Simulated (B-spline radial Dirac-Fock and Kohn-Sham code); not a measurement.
## Form factor and incoherent scattering function of Hs⁸⁺

System: hassium as Hs⁸⁺, configuration [Rn] 5f14 (predicted ground configuration).

Calculated with a B-spline atomic structure program, using relativistic Hartree-Fock (Dirac-Fock) wave functions, averaged over the configuration. f₀ is the Fourier transform of the spherical electron density, S the Waller-Hartree incoherent function, and s = sin θ/λ.

```csv
s (Å⁻¹),f₀,S
0,100.000,0.000
0.05,99.405,0.577
0.1,97.672,2.175
0.15,94.947,4.466
0.2,91.445,7.077
0.25,87.413,9.732
0.3,83.095,12.301
0.35,78.707,14.764
0.4,74.416,17.143
0.45,70.337,19.451
0.5,66.538,21.687
0.6,59.867,25.898
0.7,54.360,29.768
0.8,49.808,33.374
0.9,45.997,36.758
1,42.753,39.921
1.1,39.942,42.877
1.2,37.465,45.653
1.4,33.213,50.718
1.6,29.571,55.065
1.8,26.340,58.649
2,23.471,61.607
2.5,17.995,67.497
3,14.765,72.415
3.5,12.870,76.625
4,11.449,80.051
5,8.886,84.876
6,6.878,88.087
```

f₀ starts at the number of electrons, 100, and has fallen to half at s ≈ 0.80 Å⁻¹. The sum of ⟨r²⟩ over the electrons is 32.53 bohr².
